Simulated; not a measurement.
Polarisability of the californium ion Cf+, [Rn] 5f10 7s1, at imaginary frequency. All-electron calculation, scalar-relativistic Kohn-Sham, LB94 model potential, spin-unpolarised, spherical densities, finite nucleus; Fermi nuclear charge, rms radius 5.84 fm (estimated from 0.836 A^(1/3) + 0.57 fm). Program: a radial shooting solver on a logarithmic mesh with Libxc functionals. Response by self-consistent Sternheimer equations with the Hartree and adiabatic LDA kernel, the relativistic mass of each level held fixed and spin-orbit coupling left out.

w (hartree)  alpha1(iw) (bohr^3)
0.00266                    36.96
0.0143                     36.83
0.0360                     36.09
0.0697                     33.94
0.118                      29.69
0.186                      23.73
0.280                      17.65
0.413                      12.75
0.605                      9.208
0.892                      6.586
1.35                       4.465
2.12                       2.716
3.59                       1.390
6.94                      0.5320
17.5                      0.1186

Static values: alpha1 = 36.97 bohr^3 (5.478 angstrom^3; uncoupled 66.20). C6 = 314.4, triple-dipole C9 = 7538 atomic units. One-pole (London) frequency 4 C6 / (3 alpha1^2) = 0.307 hartree, against 0.513 for minus the highest occupied eigenvalue.

Cost: the calculation behind this took 1.3 s of wall time on one thread (processor not recorded).
